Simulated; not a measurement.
System: C₂H₃, charge 1, multiplicity 1. It need not be the lowest isomer of its formula. 
Coordinates optimised at B3LYP-D3(BJ)/def2-TZVP:
SMILES: [CH+][CH].[H]
```xyz
5

C     -0.6093    -0.0715    -0.0082
C      0.6086    -0.0774     0.0055
H     -1.6878    -0.0752    -0.0204
H      1.6870    -0.0915     0.0174
H      0.0049     1.0601     0.0193
```
Charge +1, spin multiplicity 1.

Quantity: vertical triplet-singlet gap (E(triplet) - E(singlet); each state is the SCF solution reached for its spin), in kJ/mol. Cores are frozen in the correlated levels unless marked. Open shells are spin-unrestricted. No spin-orbit coupling. No relativistic terms. CBS marks a two-point X^-3 extrapolation of the correlation energy; Hartree-Fock from the larger set. [CCSD(T)-MP2]/basis is that difference in the basis named.

RI-MP2/CBS(aug-cc-pVTZ,aug-cc-pVQZ)+[CCSD(T)-MP2]/aug-cc-pVTZ gives 619.9 kJ/mol.

Q: Another calculation gave 605.5 kJ/mol. Which level was it?
A. B3LYP/def2-TZVPD
B. BHLYP/def2-TZVPD
C. wB97M-V/def2-TZVPD
D. B2PLYP/def2-TZVPD

A: D, B2PLYP/def2-TZVPD. The others give 583.7 (B3LYP), 594.4 (wB97M-V), 567.6 (BHLYP) kJ/mol.
